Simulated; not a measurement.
Reactions of CH₅AlSe, SMILES `C[Se][AlH2]`.

Computed with an electronic-structure code on PBE0-D4/def2-TZVP structures; ΔE is electronic, products minus reactants. CCSD(T)/CBS is the MP2 limit (def2-TZVPP, def2-QZVPP) plus CCSD(T) − MP2 in def2-TZVPP, frozen cores. This one scheme is used for every species. Double bonds are as drawn, so ΔE can hold a change between cis and trans. DFT in def2-TZVPP. For Se outer-core shells are correlated without core-valence functions, which leaves a few kJ/mol of doubt a bond. Scalar relativity is left out up to krypton. One conformer a species, not always the lowest. Close contacts that the SMILES don't draw, and that count in the energies: H···Al 1.95 Å in `BN([SiH3])[CH2][AlH2]`.

```json
{"reaction": "`C[Se][AlH2]` + `O/C=C/[SiH2]Cl` → `C[Se][SiH2]Cl` + `O/C=[CH]\\[AlH2]`", "ωB97X-V (kJ/mol)": "44", "CCSD(T)/CBS(def2) (kJ/mol)": "46"}
{"reaction": "`C[Se][AlH2]` + `C=C(N)O` → `C=C(N)OC` + `[AlH2][SeH]`", "ωB97X-V (kJ/mol)": "25", "CCSD(T)/CBS(def2) (kJ/mol)": "30"}
{"reaction": "`C[Se][AlH2]` + `[SiH3][SeH]` → `C[Se][Se][SiH3]` + `[AlH3]`", "ωB97X-V (kJ/mol)": "106", "CCSD(T)/CBS(def2) (kJ/mol)": "109"}
{"reaction": "`C[Se][AlH2]` + `[BH2][AlH2]` → `C[Se][BH][AlH2]` + `[AlH3]`", "ωB97X-V (kJ/mol)": "14", "CCSD(T)/CBS(def2) (kJ/mol)": "11"}
{"reaction": "`C[Se][AlH2]` + `O[SiH3]` → `C[Se][SiH2]O` + `[AlH3]`", "ωB97X-V (kJ/mol)": "57", "CCSD(T)/CBS(def2) (kJ/mol)": "60"}
{"reaction": "`C[Se][AlH2]` + `BN([SiH3])CC` → `BN([SiH3])[CH2][AlH2]` + `C[Se]C`", "ωB97X-V (kJ/mol)": "117", "CCSD(T)/CBS(def2) (kJ/mol)": "120"}
{"reaction": "`C[Se][AlH2]` + `C#C[SiH2]S` → `[AlH2][SiH2]S` + `C#C[Se]C`", "ωB97X-V (kJ/mol)": "179", "CCSD(T)/CBS(def2) (kJ/mol)": "189"}
{"reaction": "`C[Se][AlH2]` + `N[SiH2]O[SiH3]` → `[AlH2][NH][SiH2]O[SiH3]` + `C[SeH]`", "ωB97X-V (kJ/mol)": "14", "CCSD(T)/CBS(def2) (kJ/mol)": "17"}
{"reaction": "`C[Se][AlH2]` + `C/C=C/N` → `C/C=C\\[NH][AlH2]` + `C[SeH]`", "ωB97X-V (kJ/mol)": "17", "CCSD(T)/CBS(def2) (kJ/mol)": "19"}
{"reaction": "`C[Se][AlH2]` + `C[SiH2]N` → `C[SiH2][NH][AlH2]` + `C[SeH]`", "ωB97X-V (kJ/mol)": "11", "CCSD(T)/CBS(def2) (kJ/mol)": "14"}
```

Largest T1 diagnostic: 0.014, for `C[Se][BH][AlH2]`.

Wall-clock times of runs on species here (4 to 15 atoms): PBE0-D4/def2-TZVPP single point (27 runs), 0.35 to 7 s each on 2 to 4 threads; CCSD(T)/def2-QZVPP single point (3 runs), 4.9 s to 3.7 min each on 2 threads, plus one NVIDIA H100 GPU for one of the runs; PBE0-D4/def2-TZVP relaxation (27 runs), 1.1 s to 1.8 min each on 2 to 4 threads; PBE0-D4/def2-TZVP vibrational analysis (21 runs), 6 s to 7.2 min each on 2 to 4 threads. They ran on various Arm Neoverse and Intel Xeon processors (where recorded). Some hosts and some GPUs were shared, so the times are rough. The program was a development build.
